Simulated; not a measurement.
Reactions of C3H4BrF, SMILES `FC1(Br)CC1`.

Calculated with an electronic-structure code (gas phase, PBE0-D4/def2-TZVP geometries, no zero-point term in ΔE). CCSD(T)/CBS is the MP2 limit (def2-TZVPP, def2-QZVPP) plus CCSD(T) − MP2 in def2-TZVPP, frozen cores. This one scheme is used for every species, atoms too. For atomizations the MP2-based limit and the directly extrapolated one differ by several kJ/mol either way, and by 10 to 25 for some Ge, Se and Sn compounds, so smaller differences from it don't rank the levels. No spin–orbit coupling; open shells (•) take unrestricted orbitals. Spin–orbit coupling would lower the free atoms: a little for C, F; clearly for Br. For Br outer-core shells are correlated without core-valence functions, so the limit isn't a true one: a few kJ/mol of doubt a bond, and 10 to 20 or more in all where bonds break to atoms. Scalar relativity is left out up to krypton. One conformer a species, not always the lowest.

Task: Order these by ΔE at CCSD(T)/CBS, lowest first. (An estimate is asked.)
A. `FC1(Br)CC1` + H–F → `FC1(F)CC1` + HBr
B. `FC1(Br)CC1` → `FC/C=C/Br`
C. `FC1(Br)CC1` + HCl → `ClC1(Br)CC1` + H–F
D. `FC1(Br)CC1` + H₂ → `FC1CC1` + HBr
E. `FC1(Br)CC1` → Br• + 3 C• + F• + 4 H•

Result: D (-75.2 kJ/mol), B (-32.0 kJ/mol), C (-19.4 kJ/mol), A (+7.7 kJ/mol), E (+3457.2 kJ/mol).

Largest T1 diagnostic: 0.011, for `FC1(F)CC1`.

Wall times of runs on species here (2 to 9 atoms): CCSD(T)/def2-QZVPP single point (4 runs), 0.15 to 6.5 s each on 2 threads; PBE0-D4/def2-TZVP vibrational analysis (9 runs), 0.15 s to 2.8 min each on 2 to 4 threads. They ran on various AMD EPYC and Arm Neoverse processors (where recorded). Some hosts were shared, and the program was a development build.
